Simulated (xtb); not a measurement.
xtb was given this input:
```
$ xtb coord --gfn 1 --uhf 1 --json

# file coord
$coord
     -0.0299226416       0.0217843659       2.8326022911  c
     -0.0042111224       0.0448719248       0.3872575496  c
     -0.0420250335      -1.3063601488       4.3423424378  h
      0.0050918481       2.4408080004      -1.1477026929  c
     -0.0125247646       4.0894042967       0.0745085185  h
      1.6835734639       2.5088116280      -2.3374727492  h
     -1.6482983810       2.4992469304      -2.3725959549  h
      0.0195285621      -2.3463082582      -1.2135826653  c
      0.0118996621      -4.0254623520      -0.0326232492  h
     -1.6390650847      -2.3710860070      -2.4304210452  h
      1.7035202602      -2.3614905447      -2.3951849095  h
$end
```

Question: What does this run give for the Mulliken partial charges in atom order, dipole moment, total energy?

Answer: 
```yaml
partial_charges_in_atom_order: C1 -0.13, C2 0.03, H3 0.04, C4 -0.08, H5 0.04, H6 0.04, H7 0.04, C8 -0.08, H9 0.04, H10 0.04, H11 0.04
dipole_moment: 1.28 D
total_energy: -12.110408 Ha
```
